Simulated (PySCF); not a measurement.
A PySCF script (with the pyscf-properties extension) for the NMR shieldings of SMILES [CH2]1=[CH2]->[Cu+]<-123(<-[CH2]=[CH2]->2)<-[CH2]=[CH2]->3, [C6H12Cu]+, on a PBE0-D3(BJ)/def2-SVP geometry:

```python
import basis_set_exchange as bse
import numpy as np
from pyscf import gto, dft
from pyscf.prop import nmr

atoms = """
Cu   -0.003212   -0.000049    0.012763
C     2.124166    0.567013   -0.014487
C     2.050475   -0.788490    0.065702
H     2.258465    1.069430   -0.977907
H     2.254962    1.180313    0.882653
H     2.117252   -1.302023    1.030360
H     2.126902   -1.412652   -0.830194
C    -0.346082    2.173307   -0.042576
C    -1.557638    1.555738   -0.055049
H     0.091798    2.539876    0.891554
H     0.130295    2.502687   -0.971519
H    -2.087775    1.370824   -0.994836
H    -2.127055    1.409455    0.868423
C    -0.575384   -2.125629    0.039473
C    -1.715457   -1.384412    0.032562
H    -0.158709   -2.529276   -0.888925
H    -0.155740   -2.509299    0.974876
H    -2.243381   -1.150281    0.962663
H    -2.246633   -1.173082   -0.900934
"""
names = {"Cu": "pcSseg-2", "C": "pcSseg-1", "H": "pcSseg-1"}
basis = {el: gto.basis.parse(bse.get_basis(n, elements=[el], fmt="nwchem")) for el, n in names.items()}
mol = gto.M(atom=atoms, basis=basis, charge=1, verbose=0)
mf = dft.RKS(mol, xc="PBE0")
mf.grids.level = 2
mf.grids.alignment = dft.numint.BLKSIZE   # the property module wants whole blocks of grid points
mf.conv_tol = 1e-9
mf.kernel()

calc = nmr.RKS(mf)   # GIAO
C = mf.mo_coeff
Co = C[:, mf.mo_occ > 0]
resp = mf.gen_response(singlet=True, hermi=2)
def vind(x):   # induced exchange potential for any number of trial vectors
    d = np.einsum("pi,xij,qj->xpq", C, 2 * x.reshape(-1, C.shape[1], Co.shape[1]), Co, optimize=True)
    return np.einsum("xpq,pi,qj->xij", resp(d - d.transpose(0, 2, 1)), C, Co, optimize=True).ravel()
mo1, _ = nmr.rhf.solve_mo1(calc, with_cphf=vind)
sigma = calc.kernel(mo1)
for i, s in enumerate(sigma):   # ppm
    print("%2d %-2s %9.2f" % (i, mol.atom_pure_symbol(i), np.trace(s) / 3))
```

Question: What are the results?

Answer: 
```
 0 Cu   1039.26
 1 C      74.95
 2 C      75.15
 3 H      25.86
 4 H      25.72
 5 H      25.86
 6 H      25.74
 7 C      75.07
 8 C      75.16
 9 H      25.82
10 H      25.77
11 H      25.83
12 H      25.77
13 C      75.05
14 C      74.96
15 H      25.84
16 H      25.75
17 H      25.82
18 H      25.77
```

These numbers come from an equivalent density-fitted implementation of the same equations, which agrees with the script to about 0.01 ppm for H and up to a few tenths of a ppm for heavy atoms, so last digits may differ.

Question: Turn these shieldings into chemical shifts. δ = σ(ref) − σ, references computed at the same level: ¹³C (σref 184.41) and ¹H (σref 31.27) vs TMS.

Answer: Averaging equivalent atoms: C 1/2/7/8/13/14: 109.4; H 3/4/5/6/9/10/11/12/15/16/17/18: 5.47 ppm. No reference was computed at this level for Cu. 

Size and cost of the density-fitted run: 235 basis functions, 2.9 min wall time on 1 thread of an Intel Xeon, shared host; peak memory 1.3 GiB.
